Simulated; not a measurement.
`CC(C)[O][Ti]([Cl])([Cl])[O]C(C)C` from Hartree–Fock to CCSD(T)

Cartesian coordinates in Å:
```
C 1.926 -2.440 -1.314
C 0.749 -2.267 -0.377
C 0.376 -3.543 0.346
O 1.073 -1.280 0.582
Ti 0.773 0.313 1.238
Cl 2.559 1.596 0.953
Cl 0.222 0.171 3.382
O -0.546 1.036 0.371
C -1.457 2.004 -0.109
C -1.944 2.848 1.050
C -0.785 2.816 -1.195
H 2.175 -1.496 -1.800
H 1.688 -3.176 -2.085
H 2.802 -2.786 -0.760
H -0.118 -1.903 -0.945
H 0.088 -4.314 -0.372
H -0.461 -3.372 1.026
H 1.225 -3.910 0.928
H -2.301 1.447 -0.535
H -1.114 3.414 1.481
H -2.704 3.554 0.708
H -2.376 2.220 1.830
H -0.442 2.171 -2.006
H 0.077 3.350 -0.789
H -1.486 3.546 -1.607
```

Total charge 0; spin multiplicity 1. Correlated methods include outer-core shells of Ti, which these sets cover unevenly. Scalar relativity is left out up to krypton. Geometry: relaxed with PBE0-D4/def2-TZVP. It is one conformer, not always the lowest. Frozen core, restricted reference.

```csv
basis,HF (Eh),MP2 corr.,CCSD corr.,(T),CCSD(T) total
def2-SVP,-2152.04909,-1.82265,-1.91052,-0.07480,-2154.03441
def2-TZVPP,-2152.92507,-2.34290,-2.42007,-0.11845,-2155.46359
def2-QZVPP,-2152.98348,-2.52009,–,–,–
```

Wall times of runs on this molecule (25 atoms): PBE0-D4/def2-SVP single point, 3.7 s on 11 threads; CCSD(T)/def2-TZVPP single point, 95 s on one NVIDIA H100 GPU, with 11 threads. The processor was AMD EPYC 7R13. The hosts were shared with other jobs. The program was a development build.
